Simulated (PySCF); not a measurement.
Values are calculated unless marked as measured or tabulated.
**CH7GeOSi**

CH7GeOSi is a small molecule (built as: Ge site whose three back bonds go to CH2SiH3, OH, H), neutral, doublet. The structure, one conformer, was relaxed in the gas phase by PBE0-D3(BJ)/def2-SVP. No frequency run checks that it is a minimum.

SMILES: [OH][GeH][CH2][SiH3]

```xyz
11

Ge    1.550   -0.327   -0.565
C    -0.129   -1.024    0.165
Si   -1.538    0.226    0.096
O     2.109    0.794    0.717
H     1.308    0.494   -1.878
H    -0.409   -1.938   -0.382
H     0.072   -1.306    1.211
H    -1.831    0.583   -1.326
H    -2.785   -0.340    0.702
H    -1.164    1.468    0.835
H     2.850    1.342    0.436
```
Atom numbers follow the order of the file, from 1.

EPR values by unrestricted B3LYP, IGLO-III on C O Si, def2-TZVP-core on Ge, pcH-1 on H (-core: s and p functions uncontracted, three tight s functions added).

**Question.** Predict g and the largest hyperfine couplings. Where does the spin sit?

**Answer.** g = 1.9978, 2.0022, 2.0126. The spin sits on Ge1 (73 %, bonded to 1 C + 1 O + 1 H) by Mulliken populations.
| atom | isotope | isotropic (MHz) | dipolar, principal values (MHz) |
| --- | --- | --- | --- |
| Ge1 | 73Ge | -253.2 | -55.5, 27.2, 28.4 |
| H5 | 1H | 190.3 | -5.6, 1.0, 4.6 |
| O4 | 17O | -16.3 | -40.8, 19.6, 21.3 |
| C2 | 13C | 38.3 | -8.1, -8.0, 16.1 |
| Si3 | 29Si | -37.8 | -7.3, 3.0, 4.4 |
| H9 | 1H | 31.5 | -1.2, -0.4, 1.6 |

**Question.** How do the isotropic couplings move with BHandHLYP?

**Answer.** Ge1 -253.2 to -272.1 MHz, H5 190.3 to 189.1 MHz, O4 -16.3 to -21.6 MHz, C2 38.3 to 40.4 MHz.

Hyperfine couplings lack scalar relativity, which matters from Cu on.

Time and hardware: of two timed runs behind this (inputs of 11 atoms), the shorter took 1.7 min of wall time and the longer 2 min, on one thread of Arm Neoverse V2. The hosts were shared, so the times are rough.
